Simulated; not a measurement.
A geometry relaxed with r2SCAN-D4/def2-TZVP, charge 0, multiplicity 1:

```xyz
8

C     -1.4902    -0.3261     0.0717
Si    -0.0338     0.5000    -0.1939
N      1.4751    -0.1825    -0.5507
H     -2.3857     0.2432     0.2912
H     -1.6087    -1.4018     0.0406
H      0.1028     1.9687    -0.1450
H      2.3027     0.3701    -0.6952
H      1.6378    -1.1717    -0.6387
```

### Question
Write the SMILES and the bond lengths and angles.

### Answer
`C=[SiH]N`
Bond lengths (Å): C1–Si2 1.695, C1–H4 1.084, C1–H5 1.083, Si2–N3 1.694, Si2–H6 1.476, N3–H7 1.006, N3–H8 1.006. Angles (°): Si2–C1–H4 119.1, Si2–C1–H5 125.0, H4–C1–H5 115.9, C1–Si2–N3 127.0, C1–Si2–H6 124.0, N3–Si2–H6 109.0, Si2–N3–H7 122.8, Si2–N3–H8 123.9, H7–N3–H8 113.2.
